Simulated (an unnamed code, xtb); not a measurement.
## Relative energy of two isomers of C6H3ClN2

Structure X: `N#Cc1cncc(Cl)c1`, a singlet. Structure Y: `C#Cc1ncc(Cl)cn1`, a singlet. Both are isolated molecules in the gas phase, relaxed with PBE0-D3(BJ)/def2-SVP.

X (Å):

```yaml
atoms:
  - { symbol: C, position_ang: [-3.0811, 2.3603, 1.5980] }
  - { symbol: C, position_ang: [-2.2703, 1.2595, 1.1762] }
  - { symbol: C, position_ang: [-1.5888, 1.3061, -0.0511] }
  - { symbol: C, position_ang: [-0.6987, -0.7738, 0.2679] }
  - { symbol: C, position_ang: [-1.3375, -0.9140, 1.5050] }
  - { symbol: C, position_ang: [-2.1404, 0.1174, 1.9756] }
  - { symbol: Cl, position_ang: [-1.1255, -2.3525, 2.4275] }
  - { symbol: N, position_ang: [-3.7364, 3.2550, 1.9345] }
  - { symbol: N, position_ang: [-0.8272, 0.3118, -0.4833] }
  - { symbol: H, position_ang: [-1.6768, 2.1896, -0.6913] }
  - { symbol: H, position_ang: [-0.0642, -1.5830, -0.1093] }
  - { symbol: H, position_ang: [-2.6517, 0.0382, 2.9360] }
```

Y (Å):

```yaml
atoms:
  - { symbol: C, position_ang: [-4.0495, 2.9003, 0.4777] }
  - { symbol: C, position_ang: [-3.2362, 2.0264, 0.6811] }
  - { symbol: C, position_ang: [-2.2712, 0.9890, 0.9223] }
  - { symbol: C, position_ang: [-1.6967, -1.1999, 0.7328] }
  - { symbol: C, position_ang: [-0.4829, -0.9342, 1.3695] }
  - { symbol: C, position_ang: [-0.2490, 0.3853, 1.7611] }
  - { symbol: Cl, position_ang: [0.6701, -2.1743, 1.6580] }
  - { symbol: N, position_ang: [-2.5847, -0.2444, 0.5108] }
  - { symbol: N, position_ang: [-1.1375, 1.3403, 1.5388] }
  - { symbol: H, position_ang: [-4.7713, 3.6760, 0.2973] }
  - { symbol: H, position_ang: [-1.9402, -2.2154, 0.4010] }
  - { symbol: H, position_ang: [0.6846, 0.6587, 2.2655] }
```

Estimate E(Y) − E(X) at the level CCSD(T)/def2-SVP + ΔMP2/def2-TZVPP.

Calculated at CCSD(T)/def2-SVP + ΔMP2/def2-TZVPP: E(Y) − E(X) = +1.689 eV, so structure X lies lower.

Level by level:

```
                             level              geometry  E(Y) − E(X) (eV)  departure from the last row (eV)  job, with rough time for the two
                          GFN2-xTB              GFN2-xTB              +0.794                            −0.895                      optimisation
                         HF/STO-3G              GFN2-xTB              +2.127                            +0.438              single point, 0.48 s
                r2SCAN-D4/def2-SVP              GFN2-xTB              +1.628                            −0.061                 single point, 4 s
              PBE0-D3(BJ)/def2-SVP  PBE0-D3(BJ)/def2-SVP              +1.643                            −0.046                optimisation, 28 s
                       HF/def2-SVP  PBE0-D3(BJ)/def2-SVP              +1.724                            +0.035           part of the CCSD(T) run
                      MP2/def2-SVP  PBE0-D3(BJ)/def2-SVP              +1.804                            +0.115           part of the CCSD(T) run
                  CCSD(T)/def2-SVP  PBE0-D3(BJ)/def2-SVP              +1.756                            +0.067                      single point
CCSD(T)/def2-SVP + ΔMP2/def2-TZVPP  PBE0-D3(BJ)/def2-SVP              +1.689                                                  single point, 92 s
```

As drawn, Y has 1 C≡C, 2 C∷N in place of 1 C≡N, 2 C∷C (∷ is an aromatic bond).

None of the levels shown reverses the order. The largest departure from CCSD(T)/def2-SVP + ΔMP2/def2-TZVPP is that of GFN2-xTB, 0.895 eV. The last row adds to CCSD(T) the change of the MP2 difference between the two basis sets, here −0.067 eV.

With thermal terms from frequencies at re-optimised GFN2-xTB minima (ideal gas, soft modes damped towards free rotors, one conformer each, 298.15 K, 1 atm): on the last row, ΔE + ΔZPE = +1.643, ΔH = +1.651, ΔG = +1.656 eV.

The correlated steps freeze 13 core orbitals. Codes used: unnamed code, xtb 6.7.1; the last row on 4 threads of Arm Neoverse V1 on a shared host.

Wall time of the runs with 12 atoms in the input: unnamed code (10 runs), 0.24 to 34 s each. They ran on 4 threads of Arm Neoverse V1. Each time covers all that its run computed. The machines were shared, so the times are rough. The unnamed code was a development build.
